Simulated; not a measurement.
## Redistribution: C3H4F4O + C2H3F → C3H5F3O + C2H2F2

Gas-phase species: C3H4F4O `FCOC(F)C(F)F`, singlet; C2H3F `C=CF`, singlet; C3H5F3O `COC(F)C(F)F`, singlet; C2H2F2 (vinylidene fluoride) `C=C(F)F`, singlet. The partners trade F for H; both sit on C, so the bond types are kept.

Shapes, held fixed at every level: PBE0-D4/def2-TZVP. Flexible molecules stand in one conformer, not always the lowest. Programs: an electronic-structure code. The zero-point and thermal change to 298 K, harmonic and unscaled (PBE0-D4/def2-TZVP), is -2.0 kJ/mol.

```tsv
level	kind	ΔH(298 K) (kJ/mol)
HF/def2-SVP	Hartree–Fock	+3.4
HF/def2-TZVPP	Hartree–Fock	+4.4
r2SCAN-D4/def2-TZVPP	meta-GGA	-6.3
B3LYP-D4/def2-TZVPP	global hybrid	-0.6
PBE0-D4/def2-TZVPP	global hybrid	-5.3
r2SCAN0-D4/def2-TZVPP	global hybrid	-5.5
wB97M-V/def2-TZVPP	range-separated hybrid	-2.0
MP2/def2-TZVPP	perturbation theory	-0.2
```

MP2/def2-TZVPP gives ΔH(298 K) = -0.2 kJ/mol; the levels span -6.3 to +4.4. That is about zero within the method's error. They disagree on the sign: 2 of 8 are positive. The median of the levels is -1.3. No measured value is set beside it here.

Run times: 32 timed runs behind this (inputs of 6 to 12 atoms) needed 0.65 s to 5.7 min of wall time each (median 6 s), on 2 to 8 threads of Arm Neoverse V1 or Arm Neoverse V2 (where recorded). Some hosts were shared with other jobs. The program was a development build.
